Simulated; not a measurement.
Results of a calculation; reference values are marked as such.
Problem. Coulomb parameter of the 4f shell of the neodymium ion Nd2+ in the model configuration [Xe] 4f3 5d1, as a second difference U = [E(n + 0.25) + E(n - 0.25) - 2 E(n)] / (0.25)^2 with all orbitals relaxed. "Bare": the charge of the atom changes with n. "Screened": the 5d shell takes up the change at fixed total charge, which measures U(4f,4f) + U(5d,5d) - 2 U(4f,5d). Level of theory: scalar-relativistic Kohn-Sham, PBE, spin-unpolarised, spherical densities, finite nucleus; Fermi nuclear charge, rms radius 4.9123 fm (a radial shooting solver on a logarithmic mesh with Libxc functionals). Estimate both.

Solution. U(bare) = 16.061 eV, U(screened by 5d) = 4.532 eV, against the Slater integral F0(4f,4f) = 25.666 eV with frozen orbitals.

Run times: 5 timed runs behind this took 0.17 to 0.18 s of wall time each (median 0.17 s), on one thread (processor not recorded).
